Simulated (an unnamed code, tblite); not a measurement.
Isomers of Zn₇Se₆I₂ (singlet), found by a short tight-binding search and relaxed with r2SCAN-D4/def2-SVP in the unnamed code.

In the def2 sets I takes a core potential, while STO-3G treats all electrons; there is no spin–orbit coupling. The xTB rows come from tblite. Correlated methods freeze 125 core orbitals; core or outer-core shells of Se, I are correlated, in sets that lack core-valence functions. Single mean-field runs in def2-SVP, def2-TZVP are fitted with def2-universal-jkfit.

Other spin states weren't relaxed.

A:

```tsv
atom	x (Å)	y (Å)	z (Å)
Zn1	-1.347	-3.015	0.531
Zn2	-1.045	-2.177	-2.361
Zn3	0.813	-0.971	-0.557
Zn4	1.024	2.109	1.541
Zn5	-0.035	1.320	-2.128
Zn6	-0.163	-0.931	2.227
Zn7	1.219	3.802	-0.958
Se8	0.107	3.473	-2.916
Se9	-0.652	0.836	0.301
Se10	1.037	-2.709	1.020
Se11	0.759	-0.843	-2.984
Se12	2.372	3.884	1.000
Se13	-2.645	-3.401	-1.368
I14	-2.452	-2.136	2.809
I15	1.009	0.759	3.843
```

B:

Cartesian coordinates in Å:
```
Zn -1.725 -3.069 2.299
Zn -0.698 2.042 -1.599
Zn 2.017 2.511 -1.950
Zn 0.913 -0.548 -1.710
Zn -1.555 -1.165 -0.281
Zn 1.624 0.237 0.772
Zn -0.168 -1.324 2.542
Se 3.060 0.562 -1.272
Se 0.374 3.928 -2.540
Se -0.220 1.967 0.841
Se -1.811 0.390 1.679
Se -1.312 -0.105 -2.494
Se 0.763 -2.096 0.188
I -3.305 -3.181 0.127
I 2.041 -0.150 3.397
```

C:

Cartesian coordinates in Å:
```
Zn -0.566 -1.790 -1.332
Zn 1.656 -1.462 0.973
Zn 3.346 0.513 -0.151
Zn 0.117 0.827 -2.198
Zn -0.958 1.988 -0.324
Zn -1.929 -0.503 1.470
Zn 1.612 2.032 -0.524
Se -2.166 -0.380 -2.468
Se -0.519 -2.509 0.900
Se 0.314 0.704 1.742
Se 3.933 -1.556 0.702
Se 0.326 3.123 1.410
Se -3.030 0.716 -0.501
I 1.475 -1.422 -2.994
I -3.609 -0.281 3.296
```

D:

```xyz
15

Zn   -1.887   -1.026    1.338
Zn   -1.154    1.173   -0.959
Zn   -1.426    0.131    3.354
Zn   -1.406   -0.865   -2.630
Zn    0.622   -0.571    1.596
Zn   -0.189   -1.541   -0.478
Zn    1.053    0.056   -1.849
Se    2.942    0.591    0.882
Se    3.368    0.357   -1.421
Se   -0.515    1.900    1.293
Se   -2.995   -0.451   -0.735
Se    1.796    2.639    1.145
Se   -0.528    1.275   -3.353
I    -0.800   -3.433   -2.434
I     1.119   -0.236    4.250
```

Q: Estimate their order by electronic energy at PBE0-D4/def2-TZVP, counted from the lowest.

A: A (0.0) < B (105.5) < C (352.7) < D (539.6), in kJ/mol.

Q: Do the other levels pick the same lowest one?

A: Not HF/STO-3G. Energies above each level's lowest (kJ/mol):

```json
{"level": "GFN1-xTB", "A": "0.0", "B": "70.1", "C": "161.9", "D": "301.4"}
{"level": "GFN2-xTB", "A": "0.0", "B": "8.1", "C": "275.2", "D": "361.8"}
{"level": "HF/STO-3G", "A": "245.1", "B": "97.3", "C": "181.5", "D": "0.0"}
{"level": "HF/def2-SVP", "A": "0.0", "B": "204.1", "C": "536.0", "D": "852.3"}
{"level": "PBE-D4/def2-SVP", "A": "0.0", "B": "66.1", "C": "296.6", "D": "431.7"}
{"level": "PBE-D4/def2-TZVP", "A": "0.0", "B": "83.1", "C": "296.4", "D": "446.3"}
{"level": "r2SCAN-D4/def2-SVP", "A": "0.0", "B": "105.6", "C": "359.5", "D": "523.1"}
{"level": "PBE0-D4/def2-SVP", "A": "0.0", "B": "89.7", "C": "356.8", "D": "533.9"}
{"level": "PBE0-D4/def2-TZVP", "A": "0.0", "B": "105.5", "C": "352.7", "D": "539.6"}
{"level": "RPA@PBE/def2-SVP", "A": "0.0", "B": "118.2", "C": "400.3", "D": "601.8"}
{"level": "MP2/def2-SVP", "A": "0.0", "B": "134.9", "C": "435.1", "D": "653.2"}
```
Point groups (tolerance 0.1 Å): A not assigned, B not assigned, C not assigned, D not assigned. Lower isomers may exist. From def2-SVP to def2-TZVP the PBE0 values move by up to 15.8 kJ/mol, so results in the small set are rough.

Cost: timed runs behind this (inputs of 15 atoms), on AMD EPYC 7R13. Among them: r2SCAN-D4/def2-SVP single point in the unnamed code (4 runs), 15 to 23 s each on one NVIDIA H100 GPU, with 2 threads; PBE-D4/def2-SVP single point in the unnamed code (4 runs), 15 to 27 s each on one NVIDIA H100 GPU, with 2 threads; PBE0-D4/def2-SVP single point in the unnamed code (4 runs), 18 to 30 s each on one NVIDIA H100 GPU, with 2 threads; PBE-D4/def2-TZVP single point in the unnamed code (4 runs), 19 to 26 s each on one NVIDIA H100 GPU, with 2 threads; PBE0-D4/def2-TZVP single point in the unnamed code (4 runs), 25 to 33 s each on one NVIDIA H100 GPU, with 2 threads. Each time covers all that its run computed. The hosts and some GPUs were shared, and the unnamed code was a development build.
